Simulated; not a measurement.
Input (wB97X/def2-TZVPD):

Input:
```yaml
crystal:
  periodic: [false, false, false]
  atoms:
    - {symbol: Hg, position_ang: [-0.01061755, -0.20315876, -0.26076736]}
    - {symbol: Br, position_ang: [-0.25589637, 2.37141681, -1.35770337]}
    - {symbol: Br, position_ang: [0.28016507, -1.90705393, 1.95374305]}
basis:
  gaussian:
    orbitals: def2-TZVPD
hamiltonian:
  xc: {name: wB97X}
total_charge: -1
magnetization: {spin_polarized: true, initial_magnetization: 1}
```

Output:

```
WARN dft: RAYON_NUM_THREADS=1 ignored (pool sized by the plan → 1); use --threads N
Functional definition: wB97X
integrals: 0.16 GiB planned
1101 factors; integrals over basis functions are off by at most 4.7e-4 eV
integrals: 0.23 GiB planned
232 factors; integrals over basis functions are off by at most 5.0e-5 eV
mean field: 1.99 GiB planned
mean field evaluation 1: about -144275.0418 eV, gradient 1.3e1 eV
mean field evaluation 2: about -144275.4450 eV, gradient 9.7e0 eV
mean field evaluation 4: about -144275.6871 eV, gradient 1.2e0 eV
mean field evaluation 8: about -144275.7481 eV, gradient 8.5e-2 eV
mean field evaluation 16: about -144275.7483 eV, gradient 4.3e-4 eV
mean field -144275.74831688 eV, -5302.0359570309 hartree, gradient 3.6e-5 eV, S^2 0.760339; 0 other end points of the search recorded, 0 dependent functions left out
reference -144275.74827021 eV, -5302.0359553158 hartree; 46, 45 occupied and 114, 115 virtual orbitals, 1101 factors
Total energy: -144275.74827021 eV, -5302.0359553158 hartree
```
